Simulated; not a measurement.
Molecule: H$_{2}$F$_{2}$, charge 0, multiplicity 1. 
Geometry from a B3LYP-D3(BJ)/def2-TZVP optimisation:
SMILES: F.F
```xyz
4

F      0.0522    -0.1126    -1.4136
H     -0.0002    -0.2197    -0.4895
F     -0.0549     0.0342     1.2965
H      0.0239     0.9251     1.5435
```

Basis-set convergence of Hartree-Fock and CCSD correlation energies (hartree) with the program. Valence correlation only, unless marked. No spin-orbit coupling. Non-relativistic.

```csv
basis,functions,E(HF),"E(corr, CCSD)"
def2-SVPD,62,-199.89600,-0.43614
def2-TZVPPD,114,-200.13729,-0.55232
def2-QZVPPD,198,-200.14536,-0.59654
```

Extrapolating the two largest sets (X = 3 and 4) as X^-3: E(corr) = (64·(-0.59654) - 27·(-0.55232))/37 = -0.6288 Eh, an estimate of the basis-set limit. The largest set recovers 94.9 % of it, the smallest 69.4 %.
